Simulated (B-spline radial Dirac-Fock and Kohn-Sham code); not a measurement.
## X-ray lines that fill the 3d3/2 vacancy in Pa⁵⁺

System: the Pa⁵⁺ ion, configuration [Xe] 4f14 5d10 6s2 6p6, inside a Watson sphere of charge -5 and radius 1.8 Å (a model of the Madelung potential; inside it an electron's potential energy is raised by 40.0 eV).

Level of theory: independent-particle rates on relativistic LDA orbitals of the hole state (multipoles up to L = 3, Coulomb Auger matrix elements, transition energies from Dirac-Fock); a radial B-spline solver.

```
       line  multipole  energy (eV)  rate (s⁻¹)  share (%)
Mζ2 (M4-N2)         E1       2381.4    9.98e+12       3.98
      M4-N3         E1       2598.6    8.99e+11      0.359
 Mβ (M4-N6)         E1       3243.3    2.37e+14       94.4
      M4-O2         E1       3363.9    2.29e+12      0.914
      M4-O3         E1       3414.3    2.08e+11     0.0832
      M4-P2         E1       3592.8    4.79e+11      0.191
```

The listed lines hold 99.9 % of the radiative rate. The radiative width is 0.165 eV in the length form and 0.166 eV in the velocity form; the two differ because the transition energies are not eigenvalue differences of the potential that gave the orbitals.

Values without a named source are computed, but for edge energies of neutral atoms, which are taken from tables.
